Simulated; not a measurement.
Reaction (cleavage of the Si–Si bond): `O[Si](O)(F)[SiH3]` + `OCF` → `FCO[SiH3]` + `O[SiH](O)F`

Program: an electronic-structure code. Geometries: PBE0-D4/def2-TZVP. ΔE: electronic, gas phase. CCSD(T)/CBS is the MP2 limit (def2-TZVPP, def2-QZVPP) plus CCSD(T) − MP2 in def2-TZVPP, frozen cores. This one scheme is used for every species. DFT in def2-TZVPP. B3LYP here is the variant with VWN-RPA as its local correlation; programs differ in this. One conformer a species, not always the lowest.

`O[Si](O)(F)[SiH3]`:

```xyz
10

O    -1.726    0.576    0.676
Si   -0.281    0.648   -0.089
O     0.652    1.707    0.716
F    -0.569    1.156   -1.581
Si    0.864   -1.380   -0.221
H    -2.487    0.275    0.176
H     0.241    2.495    1.078
H     0.025   -2.366   -0.956
H     2.151   -1.209   -0.944
H     1.129   -1.902    1.145
```

`OCF`:

Cartesian coordinates in Å:
```
O 0.241 -0.521 0.917
C 0.057 0.298 -0.165
F -1.286 0.465 -0.440
H 0.008 -1.422 0.676
H 0.512 -0.096 -1.081
H 0.468 1.276 0.093
```

`FCO[SiH3]`:

```xyz
9

F     1.950    0.152    0.280
C     0.873   -0.357    0.975
O    -0.101   -0.779    0.111
Si   -0.925    0.227   -0.920
H     1.227   -1.215    1.550
H     0.517    0.446    1.633
H    -1.233    1.500   -0.213
H    -2.168   -0.494   -1.273
H    -0.139    0.518   -2.143
```

`O[SiH](O)F`:

Cartesian coordinates in Å:
```
O -0.437 -0.201 1.271
Si 0.301 -0.165 -0.181
O -0.817 0.080 -1.326
F 1.380 1.009 -0.148
H 0.083 -0.019 2.055
H 1.021 -1.398 -0.524
H -1.531 0.694 -1.147
```

```
             level  ΔE (kJ/mol)
         r2SCAN-D4        -84.9
           PBE0-D4        -72.7
          B3LYP-D4        -88.1
           LC-ωPBE        -81.8
  CCSD(T)/def2-SVP        -89.1
     HF/def2-QZVPP       -117.9
    MP2/def2-QZVPP       -102.1
SCS-MP2/def2-QZVPP       -105.4
```

Q: What does CCSD(T)/CBS give? (Best estimate.)

A: Computed: -92.4 kJ/mol. The listed levels differ from it by 7.5, 19.7, 4.3, 10.6, 3.3, -25.5, -9.7, -13.0 kJ/mol.

Largest T1 diagnostic among the species: 0.013.

At CCSD(T), def2-SVP lies +3.3 kJ/mol from the extrapolated value and def2-TZVPP −0.6 kJ/mol. From r2SCAN to r2SCAN0 (25 % exact exchange), in def2-TZVPP and without D4, ΔE moves by −3.7 kJ/mol. In def2-TZVPP, CCSD(T) changes the Hartree–Fock value by +22.9 kJ/mol (the triples alone add +3.1 kJ/mol) and MP2 changes it by +14.2 kJ/mol.

CCSD(T)/CBS has its own doubt, a few kJ/mol and more with outer-core shells, so smaller differences from it don't rank the levels.

Wall times of runs on species here (6 to 10 atoms): PBE0-D4/def2-TZVPP single point (4 runs), 0.9 to 3.3 s each on 2 to 4 threads; CCSD(T)/def2-SVP single point (4 runs), 0.6 to 3.5 s each on 2 to 4 threads; r2SCAN-D4/def2-TZVPP single point (4 runs), 1.6 to 6 s each on 2 to 4 threads; CCSD(T)/def2-QZVPP single point, 5.5 s on one NVIDIA H100 GPU, with 2 threads; PBE0-D4/def2-TZVP relaxation (4 runs), 6.5 to 45 s each on 2 to 4 threads; PBE0-D4/def2-TZVP vibrational analysis (4 runs), 24 s to 2 min each on 2 to 4 threads. The processor was Arm Neoverse V1 (where recorded). Some hosts and some GPUs were shared, so the times are rough. The program was a development build.
